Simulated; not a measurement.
Reactions of CH₈O₂Si₂ (`O[SiH2]C(O)[SiH3]`).

Program: an electronic-structure code. Geometries: PBE0-D4/def2-TZVP. ΔE: electronic, gas phase. CCSD(T)/CBS is the MP2 limit (def2-TZVPP, def2-QZVPP) plus CCSD(T) − MP2 in def2-TZVPP, frozen cores. This one scheme is used for every species, atoms too. No spin–orbit coupling; open shells (•) take unrestricted orbitals. Spin–orbit coupling would lower the free atoms: a little for C, O, Si. Elements past krypton have def2 core potentials. For Sn outer-core shells are correlated without core-valence functions, so the limit isn't a true one: a few kJ/mol of doubt a bond, and 10 to 20 or more in all where bonds break to atoms. Each species was taken in one conformer, which may not be the lowest.

```tsv
reaction	HF/CBS(def2) (kcal/mol)
`O[SiH2]C(O)[SiH3]` + `[OH][Sn][Cl]` → `[SiH3][O][Sn][Cl]` + `OC[SiH2]O`	-34.3
`O[SiH2]C(O)[SiH3]` → `OC[SiH2][SiH2]O`	1.8
`O[SiH2]C(O)[SiH3]` + HCl → `O[SiH2]C([SiH3])Cl` + H₂O	-10.3
`O[SiH2]C(O)[SiH3]` → `O[SiH2]C[SiH2]O`	-56.3
`O[SiH2]C(O)[SiH3]` + HCl → `OC([SiH3])[SiH2]Cl` + H₂O	0.1
`O[SiH2]C(O)[SiH3]` + NH₃ → `NC([SiH3])[SiH2]O` + H₂O	-2.8
`O[SiH2]C(O)[SiH3]` + `C=C[SiH3]` → `[SiH3]/C=C/[SiH3]` + `OC[SiH2]O`	-2.0
`O[SiH2]C(O)[SiH3]` → C• + 8 H• + 2 O• + 2 Si•	773.9
`O[SiH2]C(O)[SiH3]` + H₂O → `O[SiH2]C(O)O` + SiH₄	5.9
`O[SiH2]C(O)[SiH3]` + `C[SiH2]O` → `C[SiH2]O[SiH3]` + `OC[SiH2]O`	-33.6
```

**Question.** Give the CCSD(T)/CBS values in the same order. (Estimate.)

**Answer.** The program gave: -27.9, 2.2, -13.1, -55.7, -2.7, -5.2, -0.8, 1070.3, 11.3, -26.4 kcal/mol.

Largest T1 diagnostic: 0.017, for `[OH][Sn][Cl]`.

Wall times of runs on species here (2 to 14 atoms): PBE0-D4/def2-TZVPP single point (18 runs), 0.2 to 12 s each on 2 to 4 threads, plus one NVIDIA H100 GPU for one of the runs; PBE0-D4/def2-TZVP vibrational analysis (13 runs), 0.8 s to 6.1 min each on 2 to 4 threads, plus one NVIDIA H100 GPU for one of the runs. They ran on various AMD EPYC, Arm Neoverse and Intel Xeon processors (where recorded). Some hosts and some GPUs were shared with other jobs. The program was a development build.
